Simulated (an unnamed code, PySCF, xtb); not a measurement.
Energy difference R1 + R2 → P1, each structure at its B3LYP-D3(BJ)/def2-TZVP stationary point, reached from a drawn start (curvature not checked).
R1, H2O (SMILES O) (charge 0, multiplicity 1, Z-matrix in Å and degrees):
```
O
H 1 0.9627
H 1 0.9627 2 105.24
```
R2: H2MoO4 (SMILES [O]=[Mo](=[O])([OH])[OH]), charge 0, multiplicity 1.
P1, H4MoO5 (SMILES O.[O]=[Mo](=[O])([OH])[OH]) (charge 0, multiplicity 1):
```xyz
10

Mo     0.38545    -1.06422     0.07682
O      1.18698     0.14330     0.96809
O      1.50906    -2.07189    -0.68362
O     -0.64124    -0.19296    -1.20640
O     -0.70803    -2.07242     1.23265
H     -0.74775     0.77721    -1.05481
H     -0.74078    -3.03518     1.23020
O     -0.42873     2.34544    -0.23635
H     -0.06880     3.09389    -0.72342
H      0.25384     2.07684     0.39695
```

| level | reaction energy (eV) |
|---|---|
| GFN1-xTB | -0.442 |
| GFN2-xTB | -0.628 |
| HF/def2-TZVPPD | -0.228 |
| HF/def2-QZVPPD | -0.226 |
| SVWN5/def2-TZVPPD | -0.690 |
| PBE/def2-TZVPPD | -0.417 |
| PBE-D3(BJ)/def2-TZVPPD | -0.473 |
| PBE-D4/def2-TZVPPD | -0.471 |
| BLYP/def2-TZVPPD | -0.331 |
| BLYP-D3(BJ)/def2-TZVPPD | -0.447 |
| BLYP-D4/def2-TZVPPD | -0.442 |
| revPBE/def2-TZVPPD | -0.281 |
| revPBE-D3(BJ)/def2-TZVPPD | -0.411 |
| revPBE-D4/def2-TZVPPD | -0.421 |
| r2SCAN/def2-TZVPPD | -0.457 |
| r2SCAN-D3(BJ)/def2-TZVPPD | -0.476 |
| r2SCAN-D4/def2-TZVPPD | -0.473 |
| B97M-V/def2-TZVPPD | -0.430 |
| B3LYP/def2-TZVPPD | -0.358 |
| B3LYP-D4/def2-TZVPPD | -0.442 |
| PBE0-D3(BJ)/def2-TZVPPD | -0.454 |
| PBE0-D4/def2-TZVPPD | -0.450 |
| BHLYP/def2-TZVPPD | -0.375 |
| BHLYP-D3(BJ)/def2-TZVPPD | -0.448 |
| BHLYP-D4/def2-TZVPPD | -0.438 |
| M06-2X/def2-TZVPPD | -0.443 |
| CAM-B3LYP-D3(BJ)/def2-TZVPPD | -0.462 |
| CAM-B3LYP-D4/def2-TZVPPD | -0.461 |
| B2PLYP-D3(BJ)/def2-TZVPPD | -0.418 |
| B2PLYP-D4/def2-TZVPPD | -0.411 |
| MP2/def2-SVPD | -0.430 |
| MP2/def2-TZVPPD | -0.374 |
| MP2/def2-QZVPPD | -0.377 |
| MP2/CBS(def2-TZVPPD, def2-QZVPPD) | -0.380 |
| SCS-MP2/def2-SVPD | -0.387 |
| SCS-MP2/def2-TZVPPD | -0.327 |
| SCS-MP2/def2-QZVPPD | -0.328 |
| CCSD(T)/def2-SVPD | -0.470 |
| CCSD(T)/def2-TZVPPD | -0.409 |
| MP2/CBS(def2-TZVPPD, def2-QZVPPD) + ΔCCSD(T)/def2-TZVPPD | -0.414 |

P less R. No zero-point or thermal terms; no spin–orbit coupling. One arrangement of each flexible species, with no search for the lowest. No counterpoise correction.

Cores are frozen in the correlated methods. CBS(a, b) extrapolates the correlation energy as X⁻³ and adds the Hartree–Fock energy of set b.

Run with the unnamed code (Gaussian basis) for Hartree–Fock, density functionals and correlated methods; PySCF for M06-2X and the D3/D4 terms; xtb for the GFN methods. No computed number here is a measurement. Elements past Kr take the def2 small-core potentials, without spin–orbit coupling.

The unnamed code is a program for electronic structure.
